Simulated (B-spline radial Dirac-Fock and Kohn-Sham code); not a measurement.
The computed values come from a radial B-spline solver: ΔSCF Dirac-Fock with Breit, self-energy and vacuum polarisation, finite nucleus, configuration average. Free atoms and ions in their tabulated ground configurations, energies from the vacuum level.

**Question.** Order these levels by binding energy, lowest first.
A. Lr⁷⁺ 4p1/2
B. Fm²⁺ 4s
C. Hf⁶⁺ 3p1/2
D. Db³⁺ 4s
E. Ta 3s
F. U⁵⁺ 3p3/2

**Answer.** B (1978.1 eV), A (2095.8 eV), D (2390.6 eV), C (2468.0 eV), E (2721.4 eV), F (4377.2 eV).
